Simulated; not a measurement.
Reactions of `[CH3][SbH2]`.

Computed with an electronic-structure code on PBE0-D4/def2-TZVP structures; ΔE is electronic, products minus reactants. CCSD(T)/CBS adds triple-zeta CCSD(T) − MP2 to the extrapolated MP2 energy (def2 sets, frozen cores). Functionals use def2-TZVPP. Elements past krypton have def2 core potentials. For Ga, Ge, Sb outer-core shells are correlated without core-valence functions, which leaves a few kJ/mol of doubt a bond. Scalar relativity is left out up to krypton. Each species was taken in one conformer, which may not be the lowest.

| reaction | r2SCAN-D4 (kcal/mol) |
| --- | --- |
| `[CH3][SbH2]` + `C[S][Ge][OH]` → `C[O][Ge][S]C` + `[SbH3]` | 16.7 |
| `[CH3][SbH2]` + `CC(C)BCl` → `Cl[BH][SbH2]` + `CC(C)C` | 2.0 |
| `[CH3][SbH2]` + `C[O][Ga]([OH])[SH]` → `C[O][Ga]([SH])[O]C` + `[SbH3]` | 17.8 |
| `[CH3][SbH2]` + `N[Si]1(O)C[SiH2]1` → `[CH3][SbH][OH]` + `N[SiH]1C[SiH2]1` | 22.8 |
| `[CH3][SbH2]` + `C=CB(Cl)CO` → `[CH3][SbH][CH2]O` + `C=CBCl` | 7.6 |

(1) Give the CCSD(T)/CBS values in the same order. (Estimate.)

Largest T1 diagnostic: 0.015, for `C[O][Ge][S]C`.

Results:

(1) Computed: 18.9, 1.9, 19.8, 21.7, 6.0 kcal/mol.

Wall times of runs on species here: PBE0-D4/def2-TZVP vibrational analysis (9 runs), 3.5 s to 3.2 min each. They ran on 2 to 4 threads of various Arm Neoverse and Intel Xeon processors (where recorded). Some shared hosts; development build.
